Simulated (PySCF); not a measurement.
## Inner-shell spinors of the heavy atoms in `CC#C[BH][GeH3]`, C$_{3}$H$_{7}$BGe

Mapped SMILES: `[CH3:1][C:2]#[C:3][BH:4][GeH3:5]`. Hydrogens are named by the atom that carries them.

Calculated values (PySCF integrals, density fitting): core levels, PBE0/pcJ-1 (dyall-v2z on Ge), no solvent, Gaussian nuclear model, structure from PBE0-D3(BJ)/def2-SVP.

Spinor energies are not binding energies: they lack relaxation and carry the functional's self-interaction error, while the splittings of deep shells compare well with spectra.

(1) List the spinor energies −ε of Ge5 between 25 eV and 9 keV with their spin–orbit splittings (spin–orbit X2C-1e with SNSO screening).

(2) What binding energies does ΔSCF with one localised hole give?

Answers

(1) 
```tsv
shell	−ε (eV)	splitting (eV)
2s	1390.3	
2p1/2	1235.0	31.76
2p3/2	1203.2	
3s	175.75	
3p1/2	124.14	4.34
3p3/2	119.80	
3d3/2	32.36	0.59
3d5/2	31.77
```

(2) 
```tsv
atom	line	binding energy (eV)	−ε less binding energy (eV)	partner line (eV)
Ge5	2p3/2	1219.96	-16.72	2p1/2 1251.72
```

−ε falls short of the binding energy where the functional's self-interaction lifts the orbital by more than relaxation lowers the ion. The partner line adds the orbital splitting. Absolute values are off by a few eV, shifts between compounds are better.

Timing: the PySCF run behind this (12 atoms in its input) took 71 s on one thread of Arm Neoverse V2, with a peak memory of 1.3 GiB. The host was shared with other jobs.
